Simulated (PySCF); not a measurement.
Species: BNH6 (charge 0, triplet). 
Coordinates optimised at B3LYP-D3(BJ)/def2-TZVP (unnamed code):
```
B
H 1 1.1763
N 1 1.5349 2 123.86
H 3 1.0587 1 110.73 2 -59.02
H 3 1.0587 4 106.61 1 -120.53
H 3 1.0636 4 107.92 5 -115.71
H 1 1.2720 2 116.20 3 -149.92
H 7 1.1440 1 63.28 2 -104.34
```
Charge 0, spin multiplicity 3.

Dispersion corrections to the total energy (kcal/mol) from the dftd3 and dftd4 libraries through PySCF: D3(BJ) without and D4 with the three-body term, each with the damping fitted for the functional named.

```csv
functional,D3(BJ),D4
BP86,-2.98,-2.09
r2SCAN,-0.54,(withheld)
revPBE,-5.83,-6.70
BLYP,-4.35,-3.92
HF,-19.82,-7.26
CAM-B3LYP,-1.41,(withheld)
TPSSh,(withheld),-2.06
```

Question: Fill in the missing entries.

Answer: 
- r2SCAN, D4: -0.40
- CAM-B3LYP, D4: -1.34
- TPSSh, D3(BJ): -2.30
